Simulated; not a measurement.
Polarisabilities and homonuclear dispersion coefficients (atomic units). Code: a radial shooting solver on a logarithmic mesh with Libxc functionals. Model: scalar-relativistic Kohn-Sham, LDA (Slater exchange, VWN5 correlation), spin-polarised, spherical densities, finite nucleus; open shells are filled with parallel spins first (spin-orbit coupling, left out, can overturn this in heavy ions); Fermi nuclear charge, rms radius of each element as measured or else 0.836 A^(1/3) + 0.57 fm. Response by self-consistent Sternheimer equations with the Hartree and adiabatic LDA kernel, the relativistic mass of each level held fixed and spin-orbit coupling left out. For heavy and open-shell atoms this level of theory can miss by tens of per cent. "Uncoupled" leaves out the induced potential. Quadrupole and octupole values are given only where no p, d or f shell is open.

species      configuration  alpha1 (bohr^3)  alpha1, uncoupled  alpha2 (bohr^5)  alpha3 (bohr^7)     C6      C8  recommended alpha1
Pd+               [Kr] 4d9            12.31              19.30                -                -  75.81       -                   -
Os       [Xe] 4f14 5d6 6s2            51.38              105.4                -                -  576.2       -            57 +/- 3
Gd+       [Xe] 4f7 5d1 6s1            63.85              95.38                -                -  581.2       -                   -
Br2+     [Ar] 3d10 4s2 4p3            8.180              12.86                -                -  39.54       -                   -
Ba                [Xe] 6s2            238.6              445.8             8229           206500   4452  681100          272 +/- 10
Ag           [Kr] 4d10 5s1            44.73              71.93            401.1             7387  353.5   16780            55 +/- 8

Recommended values: Schwerdtfeger and Nagle, table of static dipole polarisabilities (2023 update), measured or computed.

Cost: 6 timed runs behind this took 2 to 11 s of wall time each (median 4.1 s), on one thread (processor not recorded).
